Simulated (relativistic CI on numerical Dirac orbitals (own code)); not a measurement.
Inner-shell lines of Er62+

Method of calculation: Dirac-Coulomb-Breit CI, separate exchange-only KLI orbitals for each configuration, a model potential for QED, valence Slater integrals scaled by 0.9 (own radial code, finite nucleus).

Configurations in the expansion: 1s2 2s2 2p2, 1s 2s2 2p3, 1s 2s2 2p2 3p, 1s 2s 2p3 3p, 1s2 2s 2p3, 1s 2s 2p4. Levels of other configurations are missing.

The table holds the strongest lines. The upper levels have an inner-shell vacancy. Auger decay, open to those above the ionisation limit, is not computed, and radiative decays to configurations outside the model are missing too. Absolute energies can be off by a few tenths of a per cent, and at this charge the scaling can make term splittings too narrow, so close lines can change order. LS names give the leading component, which can be well under half, for lower levels too. Brackets number the levels in order of energy.

```csv
λ (Å),Upper,Lower,A (s⁻¹),gA (s⁻¹)
0.254455,1s 2s 2p4 5P_3 [24],1s2 2s 2p3 3D°_3 [9],5.01e+15,3.51e+16
0.254257,1s 2s 2p4 5P_3 [24],1s2 2s 2p3 5S°_2 [8],6.70e+15,4.69e+16
0.25425,1s 2s2 2p3 3P°_2 [16],1s2 2s2 2p2 1D_2 [3],6.10e+15,3.05e+16
0.254199,1s 2s 2p4 3D_3 [33],1s2 2s 2p3 3P°_2 [14],8.15e+15,5.71e+16
0.254168,1s 2s2 2p3 3P°_2 [16],1s2 2s2 2p2 3P_1 [2],6.28e+15,3.14e+16
0.254165,1s 2s2 2p3 5S°_2 [18],1s2 2s2 2p2 3P_2 [6],5.26e+15,2.63e+16
0.254135,1s 2s 2p4 3D_1 [27],1s2 2s 2p3 1D°_2 [12],1.02e+16,3.06e+16
0.254126,1s 2s2 2p3 3D°_3 [19],1s2 2s2 2p2 3P_2 [6],8.37e+15,5.86e+16
0.254043,1s 2s 2p4 3P_2 [25],1s2 2s 2p3 3D°_3 [9],5.81e+15,2.91e+16
0.254038,1s 2s2 2p3 1P°_1 [17],1s2 2s2 2p2 1D_2 [3],1.07e+16,3.22e+16
0.25397,1s 2s2 2p3 3S°_1 [20],1s2 2s2 2p2 3P_2 [6],8.58e+15,2.57e+16
0.249476,1s 2s 2p4 5P_3 [24],1s2 2s 2p3 3P°_2 [4],4.36e+15,3.05e+16
0.249144,1s 2s 2p4 3D_1 [27],1s2 2s 2p3 3D°_1 [5],2.03e+16,6.09e+16
0.24912,1s 2s2 2p3 3D°_3 [19],1s2 2s2 2p2 1D_2 [3],4.06e+15,2.84e+16
0.24908,1s 2s 2p4 3P_2 [25],1s2 2s 2p3 3P°_2 [4],1.85e+16,9.27e+16
0.249074,1s 2s2 2p3 1P°_1 [17],1s2 2s2 2p2 3P_0 [1],1.55e+16,4.65e+16
0.249067,1s 2s 2p4 3D_3 [33],1s2 2s 2p3 3D°_3 [9],1.10e+16,7.69e+16
0.248975,1s 2s 2p4 5P_2 [32],1s2 2s 2p3 5S°_2 [8],1.03e+16,5.15e+16
0.248959,1s 2s 2p4 3P_2 [28],1s2 2s 2p3 3D°_1 [5],4.83e+15,2.42e+16
0.248954,1s 2s 2p4 1P_1 [37],1s2 2s 2p3 1D°_2 [12],1.90e+16,5.70e+16
0.248938,1s 2s 2p4 3S_1 [26],1s2 2s 2p3 3P°_2 [4],1.01e+16,3.02e+16
0.248892,1s 2s2 2p3 3S°_1 [20],1s2 2s2 2p2 3P_1 [2],1.94e+16,5.81e+16
0.248801,1s 2s2 2p3 1D°_2 [21],1s2 2s2 2p2 1D_2 [3],1.83e+16,9.15e+16
0.248795,1s 2s2 2p3 3P°_1 [22],1s2 2s2 2p2 1D_2 [3],9.93e+15,2.98e+16
0.248736,1s 2s 2p4 3D_2 [35],1s2 2s 2p3 3D°_3 [9],1.44e+16,7.20e+16
0.248734,1s 2s2 2p3 3P°_2 [30],1s2 2s2 2p2 3P_2 [6],1.22e+16,6.08e+16
0.248723,1s 2s2 2p3 1D°_2 [21],1s2 2s2 2p2 3P_1 [2],3.66e+15,1.83e+16
0.248675,1s 2s 2p4 3P_1 [34],1s2 2s 2p3 5S°_2 [8],1.74e+16,5.22e+16
0.248667,1s 2s 2p4 1D_2 [39],1s2 2s 2p3 1D°_2 [12],9.47e+15,4.73e+16
0.24866,1s 2s 2p4 3S_1 [40],1s2 2s 2p3 3P°_2 [14],1.96e+16,5.89e+16
0.248632,1s 2s 2p4 3P_1 [38],1s2 2s 2p3 3S°_1 [11],9.97e+15,2.99e+16
0.248538,1s 2s2 2p3 1P°_1 [31],1s2 2s2 2p2 3P_2 [6],1.95e+16,5.84e+16
0.214278,1s 2s2 2p2 3p 3F°_3 [72],1s2 2s2 2p2 1D_2 [3],2.37e+15,1.66e+16
0.214163,1s 2s2 2p2 3p 3P°_2 [118],1s2 2s2 2p2 3P_2 [6],4.05e+15,2.02e+16
0.214098,1s 2s2 2p2 3p 3D°_3 [122],1s2 2s2 2p2 3P_2 [6],2.85e+15,1.99e+16
```

Run time: the calculation behind this took 0.36 s of wall time on one thread (processor not recorded).
